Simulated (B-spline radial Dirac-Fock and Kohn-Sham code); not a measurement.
## How the binding energies of Fm⁷⁸⁺ add up

System: fermium as Fm⁷⁸⁺, configuration 1s2 2s2 2p6 3s2 3p6 3d4; nuclear rms radius 5.8852 fm (A = 257).

The run's input, task.json:

```json
{"items": [{
  "Z": 100,
  "q": 78,
  "cfg": [[1, 0, 2], [2, 0, 2], [2, 1, 6], [3, 0, 2], [3, 1, 6], [3, 2, 4]],
  "A": 257,
  "rrms": 5.8852,
  "do": ["binding"]
}]}
```

Run with: `python xray_run.py task.json out`

These are calculated numbers from an atomic code on a B-spline grid; the model is ΔSCF Dirac-Fock with Breit, self-energy and vacuum polarisation, finite nucleus, configuration average. Electron correlation is not included. Energies are counted from the vacuum level.

All terms are in eV, carry their sign (relaxation lowers the binding energy) and add up to the binding energy; ⟨r⟩ is the mean radius of the orbital in the initial state.

```
subshell  −ε (Koopmans)  relaxation    Gaunt  retardation      QED  binding energy  ⟨r⟩ (bohr)
      1s       149627.7      -52.01  -713.38        69.13  -346.90        148584.5       0.012
      2s        34207.5      -14.56   -91.47         7.21   -61.73         34047.0       0.049
   2p1/2        33323.4      -19.18  -148.84        11.52    -8.05         33158.9       0.039
   2p3/2        27403.1      -13.70   -88.20        21.56    -9.11         27313.6       0.050
      3s        13051.9       -2.08   -22.53         2.24   -15.85         13013.6       0.124
   3p1/2        12679.2       -2.71   -35.67         2.84    -2.79         12640.9       0.116
   3p3/2        11138.5       -1.82   -21.62         5.87    -3.05         11117.9       0.133
      3d        10498.4       -2.48   -12.78         2.27     0.18         10485.6       0.118
```

For the deepest level, K (1s), the Breit terms make up -0.434 % of the binding energy, QED -0.233 % and orbital relaxation -0.035 %.

Spin-orbit splittings: 2p 5845.2 eV, 3p 1522.9 eV.

Going to the tabulated ground configuration of the next ion removes an electron from M4,5 (3d), computed at 10485.6 eV. NIST lists 10660 ± 120 eV as the ionisation energy of this species (theoretical), +174.36 eV from the computed value. Where a p, d or f shell is open in either ion the computed value averages over both j values and all terms, while the table refers to the lowest levels; that difference holds spin-orbit splitting (largest in heavy or highly charged ions), term energies where several electrons share open shells, and correlation, and it can reach 10 % or more.
